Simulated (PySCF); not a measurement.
# How exact exchange moves a shielding

Molecule: `[AsH3+][BH2-]C#N`, CH5AsBN.

Mapped SMILES: `[N:1]#[C:2][BH2-:3][AsH3+:4]`; H(Xn) means a hydrogen on atom n.

GIAO shieldings (ppm, equivalent atoms averaged) in PySCF 2.14 on the PBE0-D3(BJ)/def2-SVP geometry, basis pcSseg-2, gas phase, non-relativistic:

| functional | exact exchange (%) | σ(B3) | σ(As4) |
| --- | --- | --- | --- |
| BLYP | 0 | 133.3 | 1532.5 |
| BP86 | 0 | 137.1 | 1564.0 |
| PBE | 0 | 137.7 | 1575.3 |
| B3LYP | 20 | 137.3 | 1572.6 |
| PBE0 | 25 | 142.2 | 1621.5 |
| mPW1PW91 | 25 | 141.5 | 1610.9 |
| HF | 100 | 150.3 | 1712.6 |

Problem. Fit each shielding as a line in the percentage of exact exchange.

Solution. σ(B3) = 136.4 + 0.14 x (rms 1.8 ppm); σ(As4) = 1560.5 + 1.57 x (rms 16.9 ppm). The functionals also differ in their semilocal parts, which the line can't hold; Hartree–Fock has no correlation at all.

Problem. What does the line predict for BHandHLYP (50 %), and what does the run give?

Solution. σ(B3): 143.4 predicted, 142.5 computed; σ(As4): 1639.0 predicted, 1628.8 computed ppm.

Run times: 8 timed runs behind this (inputs of 9 atoms) took 13 to 28 s of wall time each (median 21 s), on one thread of Arm Neoverse V2. For example: HF/pcSseg-2 NMR shielding, 13 s; BP86/pcSseg-2 NMR shielding, 28 s. Each time covers all that its run computed. The hosts were shared with other jobs, which can slow a run.
